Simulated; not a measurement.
Coulomb parameter of the 5f shell of the uranium ion U2+ in the model configuration [Rn] 5f3 7s1, as a second difference U = [E(n + 1) + E(n - 1) - 2 E(n)] / (1)^2 with all orbitals relaxed. "Bare": the charge of the atom changes with n. "Screened": the 7s shell takes up the change at fixed total charge, which measures U(5f,5f) + U(7s,7s) - 2 U(5f,7s). All-electron calculation, Dirac Kohn-Sham, BLYP, spin-unpolarised, spherical densities, point nucleus; open shells are shared between the two j in proportion to 2j + 1. Program: a radial shooting solver on a logarithmic mesh with Libxc functionals.

case         configuration  E - E(n) (eV)
start         [Rn] 5f3 7s1          0.000
bare +1       [Rn] 5f4 7s1        -11.681
bare -1       [Rn] 5f2 7s1         23.874
screened +1       [Rn] 5f4         -0.192
screened -1   [Rn] 5f2 7s2          3.484

U(bare) = 12.192 eV, U(screened by 7s) = 3.291 eV.

Cost: 5 timed runs behind this took 0.17 to 0.2 s of wall time each (median 0.18 s), on one thread (processor not recorded).
